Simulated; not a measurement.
Computed with an electronic-structure code on PBE0-D4/def2-TZVP structures; ΔE is electronic, products minus reactants. CCSD(T)/CBS adds triple-zeta CCSD(T) − MP2 to the extrapolated MP2 energy (def2 sets, frozen cores). DFT in def2-TZVPP. One conformer a species, not always the lowest.

Consider the formal exchange of groups at a C–C bond: `C=CC(=O)OCC` + `CCCF` → `CC(C)CF` + `C=CC(=O)OC`.

Is it downhill or uphill in electronic energy at CCSD(T)/CBS, and by how much? (Estimate.)

The program gave: Uphill: ΔE = +6.4 kJ/mol.

What do these levels give: r2SCAN-D4, ωB97X-V, ωB97M-V, HF/def2-TZVPP, SCS-MP2/def2-TZVPP, CCSD(T)/def2-TZVPP, HF/def2-QZVPP, MP2/def2-QZVPP, SCS-MP2/def2-QZVPP, HF/CBS(def2), MP2/CBS(def2), CCSD/CBS(def2)? (Estimate.)

The calculation gave: r2SCAN-D4 8.0, ωB97X-V 7.2, ωB97M-V 6.8, HF/def2-TZVPP 10.3, SCS-MP2/def2-TZVPP 5.3, CCSD(T)/def2-TZVPP 5.7, HF/def2-QZVPP 10.4, MP2/def2-QZVPP 5.0, SCS-MP2/def2-QZVPP 5.7, HF/CBS(def2) 10.4, MP2/CBS(def2) 5.2, CCSD/CBS(def2) 6.8 kJ/mol.

Largest T1 diagnostic among the species: 0.015.

In def2-TZVPP, CCSD(T) changes the Hartree–Fock value by −4.5 kJ/mol (the triples alone add −0.4 kJ/mol) and MP2 changes it by −5.7 kJ/mol.

Wall times of runs on species here: PBE0-D4/def2-TZVP vibrational analysis (3 runs), 71 s to 3.3 min each. They ran on 4 threads of various Arm Neoverse and Intel Xeon processors. Shared hosts; development build.
